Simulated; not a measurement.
# Molecular dynamics of C3H5FO3

Input:

```yaml
crystal:
  periodic: [false, false, false]
  atoms:
    - { symbol: O, position_ang: [-0.385072, -1.879701, -0.377955] }
    - { symbol: C, position_ang: [0.236665, -1.285646, 0.799433] }
    - { symbol: C, position_ang: [0.055378, 0.313404, 0.711263] }
    - { symbol: F, position_ang: [-0.226078, 0.905475, 1.927135] }
    - { symbol: O, position_ang: [1.094005, 1.079826, -0.073701] }
    - { symbol: C, position_ang: [0.055135, 1.277762, -1.12778] }
    - { symbol: O, position_ang: [-1.024828, 0.568127, -0.355375] }
    - { symbol: H, position_ang: [-0.93593, -1.018986, -0.673869] }
    - { symbol: H, position_ang: [1.33074, -1.524415, 0.855304] }
    - { symbol: H, position_ang: [-0.228936, -1.615943, 1.772458] }
    - { symbol: H, position_ang: [-0.191385, 2.360987, -1.321393] }
    - { symbol: H, position_ang: [0.297404, 0.764109, -2.101619] }
basis:
  gaussian: { orbitals: STO-3G }
hamiltonian:
  xc: pbe
md:
  timestep: 0.5
  n_steps: 166
  ensemble: nvt_nose_hoover
  temperature: 300.0
  initial_velocities: maxwell_boltzmann
  seed: 597726
  nose_hoover: { tau: 20.0, chain_length: 5 }
  temperature_schedule:
    - { n_steps: 41, end_temperature: 300.0 }
    - { n_steps: 125, end_temperature: 600.0 }
```

Launched with:

```bash
$ dft run input.yaml --threads 1 --pin off --max-ram 2048MiB --backend cpu --events-out ev --progress --plain --runs-dir out
```

It starts from a relaxed structure.

Output, in part (one step line in 2, the closing report, with atoms numbered from 0):

```
md step     0: t =     0.00 fs  T =   300.0 K (target 300.0 K)  F+E_penalty+E_count = -11873.59969075 eV  E_kin = 0.387780 eV  conserved = -11873.21191075 eV  (26 SCF iters)
md step     2: t =     1.00 fs  T =   264.3 K (target 300.0 K)  F+E_penalty+E_count = -11873.55274337 eV  E_kin = 0.341581 eV  conserved = -11873.21118261 eV  (29 SCF iters)
md step     4: t =     2.00 fs  T =   194.8 K (target 300.0 K)  F+E_penalty+E_count = -11873.46105840 eV  E_kin = 0.251761 eV  conserved = -11873.20951875 eV  (29 SCF iters)
md step     6: t =     3.00 fs  T =   161.6 K (target 300.0 K)  F+E_penalty+E_count = -11873.41757326 eV  E_kin = 0.208901 eV  conserved = -11873.20942958 eV  (30 SCF iters)
md step     8: t =     4.00 fs  T =   170.0 K (target 300.0 K)  F+E_penalty+E_count = -11873.42881626 eV  E_kin = 0.219785 eV  conserved = -11873.21078677 eV  (31 SCF iters)
md step    10: t =     5.00 fs  T =   163.9 K (target 300.0 K)  F+E_penalty+E_count = -11873.41977844 eV  E_kin = 0.211804 eV  conserved = -11873.21124415 eV  (30 SCF iters)
md step    12: t =     6.00 fs  T =   118.9 K (target 300.0 K)  F+E_penalty+E_count = -11873.35904639 eV  E_kin = 0.153661 eV  conserved = -11873.21037269 eV  (30 SCF iters)
md step    14: t =     7.00 fs  T =    69.3 K (target 300.0 K)  F+E_penalty+E_count = -11873.29240850 eV  E_kin = 0.089549 eV  conserved = -11873.20932880 eV  (23 SCF iters)
md step    16: t =     8.00 fs  T =    61.4 K (target 300.0 K)  F+E_penalty+E_count = -11873.28063156 eV  E_kin = 0.079354 eV  conserved = -11873.20906329 eV  (22 SCF iters)
md step    18: t =     9.00 fs  T =   108.3 K (target 300.0 K)  F+E_penalty+E_count = -11873.33981715 eV  E_kin = 0.140003 eV  conserved = -11873.20981936 eV  (28 SCF iters)
md step    20: t =    10.00 fs  T =   176.3 K (target 300.0 K)  F+E_penalty+E_count = -11873.42453895 eV  E_kin = 0.227949 eV  conserved = -11873.21109520 eV  (30 SCF iters)
md step    22: t =    11.00 fs  T =   209.0 K (target 300.0 K)  F+E_penalty+E_count = -11873.46039793 eV  E_kin = 0.270097 eV  conserved = -11873.21160220 eV  (30 SCF iters)
md step    24: t =    12.00 fs  T =   185.8 K (target 300.0 K)  F+E_penalty+E_count = -11873.42177299 eV  E_kin = 0.240163 eV  conserved = -11873.21032216 eV  (30 SCF iters)
md step    26: t =    13.00 fs  T =   161.3 K (target 300.0 K)  F+E_penalty+E_count = -11873.38191427 eV  E_kin = 0.208503 eV  conserved = -11873.20893960 eV  (29 SCF iters)
md step    28: t =    14.00 fs  T =   191.7 K (target 300.0 K)  F+E_penalty+E_count = -11873.41476739 eV  E_kin = 0.247818 eV  conserved = -11873.20991292 eV  (30 SCF iters)
md step    30: t =    15.00 fs  T =   239.2 K (target 300.0 K)  F+E_penalty+E_count = -11873.46795301 eV  E_kin = 0.309244 eV  conserved = -11873.21147546 eV  (29 SCF iters)
md step    32: t =    16.00 fs  T =   233.6 K (target 300.0 K)  F+E_penalty+E_count = -11873.44929628 eV  E_kin = 0.301967 eV  conserved = -11873.21121579 eV  (28 SCF iters)
md step    34: t =    17.00 fs  T =   175.1 K (target 300.0 K)  F+E_penalty+E_count = -11873.36249349 eV  E_kin = 0.226279 eV  conserved = -11873.20978091 eV  (29 SCF iters)
md step    36: t =    18.00 fs  T =   121.8 K (target 300.0 K)  F+E_penalty+E_count = -11873.28559368 eV  E_kin = 0.157480 eV  conserved = -11873.20876037 eV  (29 SCF iters)
md step    38: t =    19.00 fs  T =   121.3 K (target 300.0 K)  F+E_penalty+E_count = -11873.27914485 eV  E_kin = 0.156779 eV  conserved = -11873.20896158 eV  (27 SCF iters)
md step    40: t =    20.00 fs  T =   166.8 K (target 300.0 K)  F+E_penalty+E_count = -11873.33178756 eV  E_kin = 0.215577 eV  conserved = -11873.21021332 eV  (29 SCF iters)
md step    42: t =    21.00 fs  T =   202.6 K (target 301.2 K)  F+E_penalty+E_count = -11873.36948340 eV  E_kin = 0.261929 eV  conserved = -11873.21126671 eV  (29 SCF iters)
md step    44: t =    22.00 fs  T =   182.9 K (target 306.0 K)  F+E_penalty+E_count = -11873.33320807 eV  E_kin = 0.236404 eV  conserved = -11873.21042449 eV  (29 SCF iters)
md step    46: t =    23.00 fs  T =   142.5 K (target 310.8 K)  F+E_penalty+E_count = -11873.27119376 eV  E_kin = 0.184154 eV  conserved = -11873.20855468 eV  (28 SCF iters)
md step    48: t =    24.00 fs  T =   157.4 K (target 315.6 K)  F+E_penalty+E_count = -11873.28385437 eV  E_kin = 0.203462 eV  conserved = -11873.20881346 eV  (29 SCF iters)
md step    50: t =    25.00 fs  T =   220.9 K (target 320.4 K)  F+E_penalty+E_count = -11873.35907955 eV  E_kin = 0.285518 eV  conserved = -11873.21053619 eV  (29 SCF iters)
md step    52: t =    26.00 fs  T =   258.1 K (target 325.2 K)  F+E_penalty+E_count = -11873.39749144 eV  E_kin = 0.333682 eV  conserved = -11873.21101878 eV  (28 SCF iters)
md step    54: t =    27.00 fs  T =   237.3 K (target 330.0 K)  F+E_penalty+E_count = -11873.35992612 eV  E_kin = 0.306714 eV  conserved = -11873.21002556 eV  (30 SCF iters)
md step    56: t =    28.00 fs  T =   194.4 K (target 334.8 K)  F+E_penalty+E_count = -11873.29575857 eV  E_kin = 0.251280 eV  conserved = -11873.20884354 eV  (30 SCF iters)
md step    58: t =    29.00 fs  T =   181.8 K (target 339.6 K)  F+E_penalty+E_count = -11873.27306626 eV  E_kin = 0.235056 eV  conserved = -11873.20844655 eV  (30 SCF iters)
md step    60: t =    30.00 fs  T =   219.3 K (target 344.4 K)  F+E_penalty+E_count = -11873.31595973 eV  E_kin = 0.283465 eV  conserved = -11873.20907771 eV  (29 SCF iters)
md step    62: t =    31.00 fs  T =   278.2 K (target 349.2 K)  F+E_penalty+E_count = -11873.38608212 eV  E_kin = 0.359600 eV  conserved = -11873.21031693 eV  (29 SCF iters)
md step    64: t =    32.00 fs  T =   303.6 K (target 354.0 K)  F+E_penalty+E_count = -11873.41155922 eV  E_kin = 0.392415 eV  conserved = -11873.21085928 eV  (30 SCF iters)
md step    66: t =    33.00 fs  T =   275.4 K (target 358.8 K)  F+E_penalty+E_count = -11873.36661208 eV  E_kin = 0.355953 eV  conserved = -11873.20955315 eV  (30 SCF iters)
md step    68: t =    34.00 fs  T =   250.1 K (target 363.6 K)  F+E_penalty+E_count = -11873.32649365 eV  E_kin = 0.323249 eV  conserved = -11873.20821037 eV  (30 SCF iters)
md step    70: t =    35.00 fs  T =   282.4 K (target 368.4 K)  F+E_penalty+E_count = -11873.36326803 eV  E_kin = 0.365040 eV  conserved = -11873.20920946 eV  (29 SCF iters)
md step    72: t =    36.00 fs  T =   332.4 K (target 373.2 K)  F+E_penalty+E_count = -11873.42258736 eV  E_kin = 0.429683 eV  conserved = -11873.21078170 eV  (30 SCF iters)
md step    74: t =    37.00 fs  T =   329.0 K (target 378.0 K)  F+E_penalty+E_count = -11873.41099658 eV  E_kin = 0.425314 eV  conserved = -11873.21074226 eV  (29 SCF iters)
md step    76: t =    38.00 fs  T =   265.9 K (target 382.8 K)  F+E_penalty+E_count = -11873.32177127 eV  E_kin = 0.343644 eV  conserved = -11873.20946648 eV  (27 SCF iters)
md step    78: t =    39.00 fs  T =   195.6 K (target 387.6 K)  F+E_penalty+E_count = -11873.22481953 eV  E_kin = 0.252812 eV  conserved = -11873.20831270 eV  (29 SCF iters)
md step    80: t =    40.00 fs  T =   170.4 K (target 392.4 K)  F+E_penalty+E_count = -11873.18786980 eV  E_kin = 0.220230 eV  conserved = -11873.20819016 eV  (29 SCF iters)
md step    82: t =    41.00 fs  T =   196.2 K (target 397.2 K)  F+E_penalty+E_count = -11873.21757002 eV  E_kin = 0.253593 eV  conserved = -11873.20927995 eV  (29 SCF iters)
md step    84: t =    42.00 fs  T =   225.0 K (target 402.0 K)  F+E_penalty+E_count = -11873.25002453 eV  E_kin = 0.290799 eV  conserved = -11873.21057743 eV  (29 SCF iters)
md step    86: t =    43.00 fs  T =   204.6 K (target 406.8 K)  F+E_penalty+E_count = -11873.21650410 eV  E_kin = 0.264473 eV  conserved = -11873.21000455 eV  (30 SCF iters)
md step    88: t =    44.00 fs  T =   163.0 K (target 411.6 K)  F+E_penalty+E_count = -11873.15479838 eV  E_kin = 0.210717 eV  conserved = -11873.20798767 eV  (30 SCF iters)
md step    90: t =    45.00 fs  T =   182.1 K (target 416.4 K)  F+E_penalty+E_count = -11873.17364657 eV  E_kin = 0.235378 eV  conserved = -11873.20808770 eV  (29 SCF iters)
md step    92: t =    46.00 fs  T =   261.8 K (target 421.2 K)  F+E_penalty+E_count = -11873.27001727 eV  E_kin = 0.338343 eV  conserved = -11873.20981256 eV  (29 SCF iters)
md step    94: t =    47.00 fs  T =   326.7 K (target 426.0 K)  F+E_penalty+E_count = -11873.34311143 eV  E_kin = 0.422352 eV  conserved = -11873.21046796 eV  (28 SCF iters)
md step    96: t =    48.00 fs  T =   336.1 K (target 430.8 K)  F+E_penalty+E_count = -11873.34137658 eV  E_kin = 0.434434 eV  conserved = -11873.20975736 eV  (29 SCF iters)
md step    98: t =    49.00 fs  T =   311.0 K (target 435.6 K)  F+E_penalty+E_count = -11873.29528211 eV  E_kin = 0.402050 eV  conserved = -11873.20875310 eV  (29 SCF iters)
md step   100: t =    50.00 fs  T =   293.4 K (target 440.4 K)  F+E_penalty+E_count = -11873.26018375 eV  E_kin = 0.379263 eV  conserved = -11873.20830880 eV  (29 SCF iters)
md step   102: t =    51.00 fs  T =   302.9 K (target 445.2 K)  F+E_penalty+E_count = -11873.26108477 eV  E_kin = 0.391529 eV  conserved = -11873.20878252 eV  (29 SCF iters)
md step   104: t =    52.00 fs  T =   317.3 K (target 450.0 K)  F+E_penalty+E_count = -11873.26828203 eV  E_kin = 0.410135 eV  conserved = -11873.20987684 eV  (29 SCF iters)
md step   106: t =    53.00 fs  T =   288.8 K (target 454.8 K)  F+E_penalty+E_count = -11873.21944383 eV  E_kin = 0.373360 eV  conserved = -11873.21015792 eV  (29 SCF iters)
md step   108: t =    54.00 fs  T =   208.4 K (target 459.6 K)  F+E_penalty+E_count = -11873.10368898 eV  E_kin = 0.269326 eV  conserved = -11873.20859689 eV  (31 SCF iters)
md step   110: t =    55.00 fs  T =   141.5 K (target 464.4 K)  F+E_penalty+E_count = -11873.00885736 eV  E_kin = 0.182925 eV  conserved = -11873.20733310 eV  (31 SCF iters)
md step   112: t =    56.00 fs  T =   144.7 K (target 469.2 K)  F+E_penalty+E_count = -11873.00752973 eV  E_kin = 0.187078 eV  conserved = -11873.20791528 eV  (31 SCF iters)
md step   114: t =    57.00 fs  T =   198.1 K (target 474.0 K)  F+E_penalty+E_count = -11873.06978056 eV  E_kin = 0.256085 eV  conserved = -11873.20886262 eV  (26 SCF iters)
md step   116: t =    58.00 fs  T =   254.4 K (target 478.8 K)  F+E_penalty+E_count = -11873.13237243 eV  E_kin = 0.328777 eV  conserved = -11873.20921296 eV  (30 SCF iters)
md step   118: t =    59.00 fs  T =   288.3 K (target 483.6 K)  F+E_penalty+E_count = -11873.16350123 eV  E_kin = 0.372721 eV  conserved = -11873.20886674 eV  (30 SCF iters)
md step   120: t =    60.00 fs  T =   308.6 K (target 488.4 K)  F+E_penalty+E_count = -11873.17559724 eV  E_kin = 0.398956 eV  conserved = -11873.20810678 eV  (30 SCF iters)
md step   122: t =    61.00 fs  T =   344.6 K (target 493.2 K)  F+E_penalty+E_count = -11873.20754881 eV  E_kin = 0.445450 eV  conserved = -11873.20771138 eV  (28 SCF iters)
md step   124: t =    62.00 fs  T =   409.9 K (target 498.0 K)  F+E_penalty+E_count = -11873.27704071 eV  E_kin = 0.529889 eV  conserved = -11873.20848721 eV  (28 SCF iters)
md step   126: t =    63.00 fs  T =   467.9 K (target 502.8 K)  F+E_penalty+E_count = -11873.33597951 eV  E_kin = 0.604801 eV  conserved = -11873.20992551 eV  (29 SCF iters)
md step   128: t =    64.00 fs  T =   459.1 K (target 507.6 K)  F+E_penalty+E_count = -11873.30723954 eV  E_kin = 0.593467 eV  conserved = -11873.20970526 eV  (29 SCF iters)
md step   130: t =    65.00 fs  T =   394.6 K (target 512.4 K)  F+E_penalty+E_count = -11873.20740054 eV  E_kin = 0.510089 eV  conserved = -11873.20792249 eV  (29 SCF iters)
md step   132: t =    66.00 fs  T =   344.3 K (target 517.2 K)  F+E_penalty+E_count = -11873.13022604 eV  E_kin = 0.445022 eV  conserved = -11873.20788231 eV  (27 SCF iters)
md step   134: t =    67.00 fs  T =   319.2 K (target 522.0 K)  F+E_penalty+E_count = -11873.08741430 eV  E_kin = 0.412535 eV  conserved = -11873.20822913 eV  (27 SCF iters)
md step   136: t =    68.00 fs  T =   301.2 K (target 526.8 K)  F+E_penalty+E_count = -11873.05410582 eV  E_kin = 0.389340 eV  conserved = -11873.20806917 eV  (28 SCF iters)
md step   138: t =    69.00 fs  T =   286.1 K (target 531.6 K)  F+E_penalty+E_count = -11873.02513003 eV  E_kin = 0.369788 eV  conserved = -11873.20814241 eV  (29 SCF iters)
md step   140: t =    70.00 fs  T =   267.5 K (target 536.4 K)  F+E_penalty+E_count = -11872.99162769 eV  E_kin = 0.345752 eV  conserved = -11873.20777001 eV  (29 SCF iters)
md step   142: t =    71.00 fs  T =   257.9 K (target 541.2 K)  F+E_penalty+E_count = -11872.96978962 eV  E_kin = 0.333405 eV  conserved = -11873.20705631 eV  (30 SCF iters)
md step   144: t =    72.00 fs  T =   283.5 K (target 546.0 K)  F+E_penalty+E_count = -11872.99375641 eV  E_kin = 0.366494 eV  conserved = -11873.20718370 eV  (30 SCF iters)
md step   146: t =    73.00 fs  T =   337.3 K (target 550.8 K)  F+E_penalty+E_count = -11873.05345020 eV  E_kin = 0.435971 eV  conserved = -11873.20828445 eV  (29 SCF iters)
md step   148: t =    74.00 fs  T =   377.0 K (target 555.6 K)  F+E_penalty+E_count = -11873.09228752 eV  E_kin = 0.487308 eV  conserved = -11873.20843257 eV  (29 SCF iters)
md step   150: t =    75.00 fs  T =   398.2 K (target 560.4 K)  F+E_penalty+E_count = -11873.10521277 eV  E_kin = 0.514677 eV  conserved = -11873.20754504 eV  (29 SCF iters)
md step   152: t =    76.00 fs  T =   427.4 K (target 565.2 K)  F+E_penalty+E_count = -11873.12974089 eV  E_kin = 0.552455 eV  conserved = -11873.20855444 eV  (29 SCF iters)
md step   154: t =    77.00 fs  T =   429.3 K (target 570.0 K)  F+E_penalty+E_count = -11873.11772420 eV  E_kin = 0.554927 eV  conserved = -11873.20873163 eV  (29 SCF iters)
md step   156: t =    78.00 fs  T =   394.3 K (target 574.8 K)  F+E_penalty+E_count = -11873.05688283 eV  E_kin = 0.509692 eV  conserved = -11873.20694945 eV  (29 SCF iters)
md step   158: t =    79.00 fs  T =   382.7 K (target 579.6 K)  F+E_penalty+E_count = -11873.02868417 eV  E_kin = 0.494617 eV  conserved = -11873.20674189 eV  (29 SCF iters)
md step   160: t =    80.00 fs  T =   403.0 K (target 584.4 K)  F+E_penalty+E_count = -11873.04270743 eV  E_kin = 0.520933 eV  conserved = -11873.20764848 eV  (31 SCF iters)
md step   162: t =    81.00 fs  T =   417.0 K (target 589.2 K)  F+E_penalty+E_count = -11873.04675144 eV  E_kin = 0.539054 eV  conserved = -11873.20743581 eV  (30 SCF iters)
md step   164: t =    82.00 fs  T =   424.5 K (target 594.0 K)  F+E_penalty+E_count = -11873.04150040 eV  E_kin = 0.548681 eV  conserved = -11873.20672609 eV  (30 SCF iters)
md step   166: t =    83.00 fs  T =   448.8 K (target 598.8 K)  F+E_penalty+E_count = -11873.05853188 eV  E_kin = 0.580121 eV  conserved = -11873.20697111 eV  (29 SCF iters)
Total energy: -11873.05855230 eV, -436.3268539490 hartree
Atom 0 at    -0.241323    -1.774022    -0.491711 Å, force    -0.529941     0.489521     0.111297 eV/Å
Atom 1 at     0.112522    -1.273132     0.803783 Å, force     0.758776    -0.466323     2.668583 eV/Å
Atom 2 at    -0.013840     0.368894     0.793509 Å, force     1.477511    -2.105958    -2.995691 eV/Å
Atom 3 at    -0.145334     0.936713     1.993852 Å, force    -0.596269     1.050999     1.223504 eV/Å
Atom 4 at     1.075762     1.030597    -0.099298 Å, force    -0.357188     0.237386     0.477390 eV/Å
Atom 5 at     0.064820     1.162744    -1.166672 Å, force    -2.131038    -0.145608    -1.055100 eV/Å
Atom 6 at    -1.065824     0.528464    -0.328168 Å, force     0.095242     1.435327    -0.204683 eV/Å
Atom 7 at    -0.898646    -0.927861    -0.715927 Å, force     0.450920    -0.710088     0.054610 eV/Å
Atom 8 at     1.199184    -1.562369     1.134386 Å, force    -1.524024     0.298033    -0.585022 eV/Å
Atom 9 at    -0.605655    -1.588061     1.715575 Å, force     1.074696     0.262049    -1.489549 eV/Å
Atom 10 at    -0.290630     2.224907    -1.515433 Å, force     0.912396    -0.935064     0.685805 eV/Å
Atom 11 at     0.193080     0.524141    -2.133627 Å, force     0.368919     0.589727     1.108857 eV/Å
Dipole moment:    -0.104063     0.385533     0.032698 e Å
```

All steps were run. The conserved energy stayed within 0.45 meV per atom of its start (net change 0.41 meV per atom), so the integration is sound. The schedule's set-point averaged 500 K over the second half and the system 316 K, so it lags behind the ramp. A run of 0.083 ps of so small a system gives no equilibrium averages. Limits of this set-up: minimal basis.

The same pairs are bonded in the first frame and the last. Pairs count as bonded within 1.25 times the sum of covalent radii (0.12 Å more for H–H).

Last frame:

```xyz
12
Properties=species:S:1:pos:R:3
O -0.241 -1.774 -0.492
C 0.113 -1.273 0.804
C -0.014 0.369 0.793
F -0.145 0.937 1.994
O 1.076 1.031 -0.099
C 0.065 1.163 -1.167
O -1.066 0.528 -0.328
H -0.899 -0.928 -0.716
H 1.199 -1.562 1.134
H -0.606 -1.588 1.716
H -0.291 2.225 -1.515
H 0.193 0.524 -2.134
```

The run took 14 min on 1 thread of Arm Neoverse N1, on a shared host, peak memory 0.11 GiB.
